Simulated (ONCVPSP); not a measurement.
PBEsol ONCV dataset for bismuth, fully relativistic all-electron reference.

Bi (Z = 83), optimised norm-conserving Vanderbilt (ONCV), made with ONCVPSP 4.0.1 (PBEsol, fully relativistic). Core [Xe] 4f14, reference 5d10 6s1 6p4. Waves: 6s: rc 1.90 bohr, ncon 4, nbas 8, qcut 3.6 1/bohr, local; 6p: rc 2.05 bohr, ncon 4, nbas 7, qcut 4.3 1/bohr, 2 projectors, debl 3.3 Ha; 5d: rc 1.90 bohr, ncon 4, nbas 9, qcut 7.9 1/bohr, 2 projectors, debl 2.3 Ha. Local part: the s channel. Core correction: Teter function, fcfact 4.25, rcfact 1.45.

Open shells are filled in proportion to 2j + 1.

All-electron outer shells of the reference configuration (PBEsol, scalar-relativistic, ld1.x):

```tsv
shell	level (eV)	outermost node (bohr)	outermost maximum (bohr)
4f	-154.40	–	0.34
5p	-97.57	0.48	0.86
5d	-28.68	0.51	1.03
6s	-15.56	0.98	1.86
6p	-5.27	1.14	2.41
```

(1) Is a potential produced?

## Answers

(1) No. ONCVPSP 4.0.1 stopped with "ERROR pspot: first pseudo wave function has node, program will stop": the optimised pseudo-wave of the first projector has a node, so the radial equation cannot be inverted for a potential. It happened in the s channel.

The ONCVPSP run behind this lasted 0.34 s of wall time on one thread (processor not recorded).
